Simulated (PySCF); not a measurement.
A GIAO shielding run with PySCF (density fitting, scalar relativity only through the core potential, gas phase) on InMe2(k2-BH4):

```
$ OMP_NUM_THREADS=1 python probes_run.py task.json out

{"job": {"kind": "nmr", "xc": "KT2", "basis": {"default": "pcSseg-1", "In": "def2-TZVP"}, "pop": false}, "charge": 0, "multiplicity": 1}
In     0.251885    -0.203804     0.167467
C     -0.342907    -0.668582     2.176096
H     -0.338000    -1.756067     2.338219
H     -1.354339    -0.278510     2.352537
H      0.352509    -0.207862     2.892846
C      1.919998    -0.553521    -1.137196
H      1.708630    -0.110359    -2.119767
H      2.095931    -1.632582    -1.254592
H      2.829910    -0.096866    -0.721377
B     -1.459436     1.117468    -0.950559
H     -2.478958     1.415808    -0.364991
H     -1.300149     1.478980    -2.097357
H     -1.414056    -0.167186    -0.966019
H     -0.490457     1.619273    -0.272086
```

Hardware: 1 thread of an AMD EPYC, shared host.

Task: How large is the calculation?

Result: 48 electrons, 151 basis functions and 755 auxiliary functions.

Task: How long does it take, and how much memory does it need?

Result: 52 s of wall time, with 13 SCF cycles; peak memory 0.85 GiB. Times on a shared host scatter by some tens of per cent.

Task: And these other runs on the same molecule and hardware: GIAO shielding at PBE0/pcSseg-1 (def2-TZVP on In)?

Result: PBE0/pcSseg-1 (def2-TZVP on In): 151 functions, 49 s.
